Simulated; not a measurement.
All-electron atom: the tin ion Sn2+ in [Kr] 4d10 5s1 5p(1/2: 1, 3/2: 0) (not the ground configuration). Calculated with a radial shooting solver on a logarithmic mesh with Libxc functionals: Dirac Kohn-Sham, BLYP, spin-unpolarised, spherical densities, finite nucleus; Fermi nuclear charge, rms radius 4.6519 fm.

Spin-orbit splittings of the eigenvalues, e(l+1/2) - e(l-1/2), with zeta = 2 splitting/(2l+1) and mean radii in bohr:

shell  occ.  splitting (eV)  zeta (eV)  <r> j=l-1/2  <r> j=l+1/2
2p        6           230.8      153.8       0.1058       0.1112
3p        6           42.13      28.08       0.3299       0.3412
3d       10           8.697      3.479       0.3125       0.3161
4p        6           7.608      5.072       0.8649       0.8946
4d       10           1.056     0.4223        1.081        1.095
5p        1          0.7277     0.4851        2.595        2.679

Cost: the calculation behind this needed 0.16 s of wall time on one thread (processor not recorded).
